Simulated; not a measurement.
Species: Hf. Configuration: [Xe] 4f14 5d2 6s2.

Calculated with a radial shooting solver on a logarithmic mesh with Libxc functionals: Dirac Kohn-Sham, XLYP, spin-unpolarised, spherical densities, finite nucleus; open shells fill j = l - 1/2 first; Fermi nuclear charge, rms radius 5.347 fm.

Energy parts (eV):
| part | energy |
|---|---|
| total | -410822.95 |
| kinetic | 459389.80 |
| electron-nucleus | -1022950.25 |
| Hartree | 161214.18 |
| exchange-correlation | -8476.69 |

Orbitals (lengths in bohr, moments of r in powers of bohr; r(90%) holds 90 % of the orbital's charge):
| orbital | occ. | eigenvalue (eV) | r(90%) | <r^2> |
|---|---|---|---|---|
| 1s1/2 | 2 | -65189.02 | 0.0345 | 0.0004951 |
| 2s1/2 | 2 | -11141.65 | 0.125 | 0.007583 |
| 2p1/2 | 2 | -10643.53 | 0.110 | 0.005431 |
| 2p3/2 | 4 | -9451.219 | 0.120 | 0.006637 |
| 3s1/2 | 2 | -2537.989 | 0.306 | 0.04968 |
| 3p1/2 | 2 | -2316.628 | 0.298 | 0.04570 |
| 3p3/2 | 4 | -2061.134 | 0.318 | 0.05237 |
| 3d3/2 | 4 | -1685.546 | 0.290 | 0.04079 |
| 3d5/2 | 6 | -1629.818 | 0.296 | 0.04263 |
| 4s1/2 | 2 | -510.7043 | 0.673 | 0.2477 |
| 4p1/2 | 2 | -419.9414 | 0.691 | 0.2566 |
| 4p3/2 | 4 | -361.4378 | 0.739 | 0.2932 |
| 4d3/2 | 4 | -212.0838 | 0.794 | 0.3244 |
| 4d5/2 | 6 | -201.3707 | 0.812 | 0.3386 |
| 4f5/2 | 6 | -17.2398 | 1.14 | 0.5843 |
| 4f7/2 | 8 | -15.4959 | 1.16 | 0.6099 |
| 5s1/2 | 2 | -66.3786 | 1.64 | 1.454 |
| 5p1/2 | 2 | -40.7092 | 1.86 | 1.830 |
| 5p3/2 | 4 | -32.9475 | 2.03 | 2.170 |
| 5d3/2 | 2 | -2.7098 | 4.12 | 7.705 |
| 5d5/2 | 0 | -2.2724 | 4.40 | 8.710 |
| 6s1/2 | 2 | -4.9197 | 5.19 | 13.82 |
| 6p1/2 | 0 | -1.5579 | 7.70 | 28.88 |
| 6p3/2 | 0 | -1.2028 | 8.55 | 35.76 |

The highest occupied level is 5d3/2 at -2.710 eV. The density falls to 0.001 e/bohr^3 at r = 4.98 bohr. Summed over all electrons, <r^2> = 73.06 bohr^2, which gives a Langevin (diamagnetic) susceptibility term of -57.9 x 10^-6 cm^3/mol. The electron density at the nucleus is 1.209e+06 e/bohr^3. For comparison, the ionisation energy in NIST's Atomic Spectra Database is 6.825 eV (measured). In exact Kohn-Sham theory the highest level is minus the ionisation energy, but local and semilocal functionals leave it too shallow, through self-interaction and a potential that decays too fast; potentials with the right tail come closer.

Beside tabulated values, note that spin-unpolarised runs miss the spin-polarisation part of the exchange energy of open shells.

The run behind this took 0.17 s of wall time on one thread (processor not recorded).
